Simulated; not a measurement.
Energy profile

The step: SiH₄O ([OH][SiH3]) + CN → SiH₃O ([O][SiH3]) + HCN ([CH][N]); bonds formed: H1–C4; bonds broken: H1–O2 (atoms numbered as in the saddle structure below).

| atom | x (Å) | y (Å) | z (Å) |
| --- | --- | --- | --- |
| H1 | -0.2739 | -1.0548 | -0.7274 |
| O2 | 0.2234 | -1.0874 | 0.1745 |
| Si3 | 0.8019 | 0.3294 | 0.8533 |
| C4 | -1.4357 | -0.3909 | -1.4511 |
| N5 | -2.2747 | 0.1309 | -2.0544 |
| H6 | -0.2679 | 1.0421 | 1.5896 |
| H7 | 1.3975 | 1.2099 | -0.1789 |
| H8 | 1.8295 | -0.1792 | 1.7946 |

Electronic energies by CCSD(T) at an estimated basis limit (MP2 extrapolated from triple and quadruple zeta, plus CCSD(T) − MP2 in triple zeta), on PBE0-D4/def2-TZVP structures; CH4NOSi, doublet; no counterpoise correction; spin–orbit coupling, which lowers free halogen atoms and radicals such as OH and SH, is left out. Basis: def2-TZVPP and def2-QZVPP; cores frozen in the correlated methods; orbitals are unrestricted. Extrapolation: Hartree–Fock as exp(−7.88 √X), correlation as X^−2.97.

Problem. Give the profile in kcal/mol, counted from the start structure. (To be estimated.)

Solution. By the calculation:
| point | kcal/mol |
| --- | --- |
| start structure | 0.00 |
| saddle | 10.00 |
| end structure | -9.14 |
| separated: HCN (linked as [CH][N]; H1, C4, N5; singlet) + SiH3O (linked as [O][SiH3]; O2, Si3, H6, H7, H8; doublet) | -5.32 |

T1 diagnostic: at most 0.051. ⟨S²⟩ of the unrestricted Hartree–Fock references: 0.76 to 1.10 (a pure state has 0.75). The T1 diagnostic is large here, which may signal multireference character or strong orbital relaxation, so CCSD(T) is less sure. The unrestricted reference is spin-contaminated, which hurts MP2 most.

Radical steps of this kind take place in plasma deposition and etching.

For scale, one of the runs: CCSD(T)/def2-TZVPP, 191 basis functions, launched by `dft run in.yaml --threads 4 --pin off --events-out ev --progress --plain --max-ram 9574MiB`. The run took 3.9 min on 4 CPU threads of an Intel Xeon (shared host), with 5.5 GiB of host memory at its peak.
